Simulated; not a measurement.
Isolated molecules relaxed with PBE0-D4/def2-TZVP; ΔE leaves out vibrations. CCSD(T)/CBS is the MP2 limit (def2-TZVPP, def2-QZVPP) plus CCSD(T) − MP2 in def2-TZVPP, frozen cores. This one scheme is used for every species. Functionals use def2-TZVPP. B3LYP here is the variant with VWN-RPA as its local correlation; programs differ in this. One conformer a species, not always the lowest.

Reaction (ligand exchange at the Al–N bond): `OB[NH][AlH2]` + `OC[SiH](F)F` → `F[SiH](F)C[O][AlH2]` + `NBO`

```json
{"level": "B3LYP-D4", "ΔE (kJ/mol)": "-60.9"}
{"level": "SCS-MP2/def2-QZVPP", "ΔE (kJ/mol)": "-58.4"}
```

**Question.** What does CCSD(T)/CBS give? (Best estimate.)

**Answer.** Computed: -55.0 kJ/mol. The listed levels differ from it by -5.9, -3.4 kJ/mol.

Largest T1 diagnostic among the species: 0.013.

In def2-TZVPP, CCSD(T) changes the Hartree–Fock value by +8.9 kJ/mol (the triples alone add +1.7 kJ/mol) and MP2 changes it by +6.8 kJ/mol.

CCSD(T)/CBS has its own doubt, a few kJ/mol and more with outer-core shells, so smaller differences from it don't rank the levels.

Wall times of runs on species here (7 to 11 atoms): PBE0-D4/def2-TZVPP single point (4 runs), 1.6 to 3.8 s each on 2 to 4 threads; PBE0-D4/def2-TZVP vibrational analysis (2 runs), 62 s to 1.8 min each on 2 threads. The processor was Arm Neoverse V2 (where recorded). Some hosts were shared, so the times are rough. The program was a development build.
